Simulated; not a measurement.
The numbers below are computed, except where a source is named.
Species: the hafnium ion Hf3+. Configuration: [Xe] 4f14 5d1. Level of theory: scalar-relativistic Kohn-Sham, PBE, spin-polarised, spherical densities, point nucleus; open shells are filled with parallel spins first (spin-orbit coupling, left out, can overturn this in heavy ions) (a radial shooting solver on a logarithmic mesh with Libxc functionals).

Local quantities along the radius. ELF = 1/(1 + alpha^2) is the electron localisation function; alpha = (tau - tau_W)/tau_unif compares the Pauli kinetic energy density with that of the uniform gas (summed over spins). tau is taken from the large components.

```
   r/bohr * ELF (the largest magnitude, 0.999, reaches the edge; | marks zero)
0.0006951 |                                                      *
0.0009345 |                                                      *
 0.001266 |                                                      *
 0.001703 |                                                      *
 0.002308 |                                                      *
 0.003103 |                                                      *
 0.004205 |                                                      *
 0.005653 |                                                      *
 0.007662 |                                                     *
   0.0103 |                                                    *
  0.01396 |                                               *
  0.01877 |                                *
  0.02544 |                  *
   0.0342 |                      *
  0.04598 |                                    *
  0.06232 |                                       *
  0.08378 |                          *
   0.1136 |                   *
   0.1527 |                                   *
   0.2069 |                                    *
   0.2782 |              *
    0.377 |                            *
   0.5069 |                                      *
   0.6869 |                         *
   0.9236 |                   *
    1.252 |                              *
    1.683 |                           *
    2.263 |        *
    3.066 |*
    4.123 *
    5.587 *
```

On this mesh the ELF has minima near r = 0.029, 0.098, 0.28, 0.79 bohr, which separate the shells, and maxima near 0.054 (0.73), 0.18 (0.73), 0.51 (0.71), 1.4 (0.59).

Time and hardware: the run behind this took 0.43 s on one thread of Arm Neoverse N1. The host was shared, so the time is rough.
